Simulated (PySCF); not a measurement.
# C₆ coefficients of unlike pairs at UHF

Calculated with PySCF 2.14 from the dipole response of each species, C₆(A,B) = (3/π) ∫ α_A(iu) α_B(iu) du, in atomic units, from isotropic polarisabilities. For ions this is the dispersion term alone; charge-induced terms of lower order in 1/R come first.

```
species      configuration                                                                      basis     relativity  α (bohr³)  C₆ (like pair)
      N  [He] 2s2 2p3 (4S)                                                 aug-cc-pCVTZ-DK (7s6p4d2f)  spin-free X2C      7.119           23.25
  O(3+)  [He] 2s2 2p1 (2P)  x2c-TZVPPall with one added diffuse shell each of s, p, d type (6s4p3d1f)  spin-free X2C      1.412           1.320
     Ne          [Ne] (1S)                                                     dyall-av3z (15s9p3d2f)           none      2.131           4.986
     Fr      [Rn] 7s1 (2S)                                                aug-cc-pVTZ-X2C (10s9p7d4f)  spin-free X2C      529.9           10640
```

(1) Estimate C₆ for Fr with N.

No spin-orbit coupling is included.

The other pairs:

```tsv
pair	C₆
O(3+), N	5.444
Fr, O(3+)	63.29
Ne, N	9.987
Ne, O(3+)	2.513
Fr, Ne	102.4
```

Results:

(1) The integral gives 301.7. The combination rule 2 C_A C_B / (C_A α_B/α_A + C_B α_A/α_B) gives 264.2 and the geometric mean 497.4.
